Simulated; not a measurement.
Consider the cleavage of the B–Si bond: `B[SiH]([SiH3])O[SiH3]` + `BNCC=C` → `BN(B)CC=C` + `[SiH3]O[SiH2][SiH3]`.

Computed with an electronic-structure code on PBE0-D4/def2-TZVP structures; ΔE is electronic, products minus reactants. CCSD(T)/CBS is the MP2 limit (def2-TZVPP, def2-QZVPP) plus CCSD(T) − MP2 in def2-TZVPP, frozen cores. One conformer a species, not always the lowest.

```
                species  HF/def2-TZVPP energy (Eh)
`B[SiH]([SiH3])O[SiH3]`                 -971.71279
               `BNCC=C`                 -197.47652
            `BN(B)CC=C`                 -222.76613
  `[SiH3]O[SiH2][SiH3]`                 -946.46976
```

Problem. Work out ΔE.

Solution. ΔE = (-222.76613) + (-946.46976) − (-971.71279) − (-197.47652) = -0.04658 Eh = -1.27 eV. CCSD(T)/CBS gives -1.22 eV.

Largest T1 diagnostic among the species: 0.013.

From PBE to PBE0 (25 % exact exchange), in def2-TZVPP and without D4, ΔE moves by −0.07 eV. The D4 term adds −0.06 eV with B3LYP and −0.03 eV with PBE0; it sums over pairs of atoms, weighted by their polarisabilities, and B3LYP, whose exchange is more repulsive, gets the larger term.

B3LYP here is the variant with VWN-RPA as its local correlation; programs differ in this.

Wall times of runs on species here (12 to 15 atoms): PBE0-D4/def2-TZVPP single point (4 runs), 2.7 to 5.5 s each; CCSD(T)/def2-TZVPP single point (4 runs), 74 s to 12 min each. They ran on 4 threads of Arm Neoverse V1 or Intel Xeon Platinum 8375C (where recorded). Some hosts were shared, and the program was a development build.
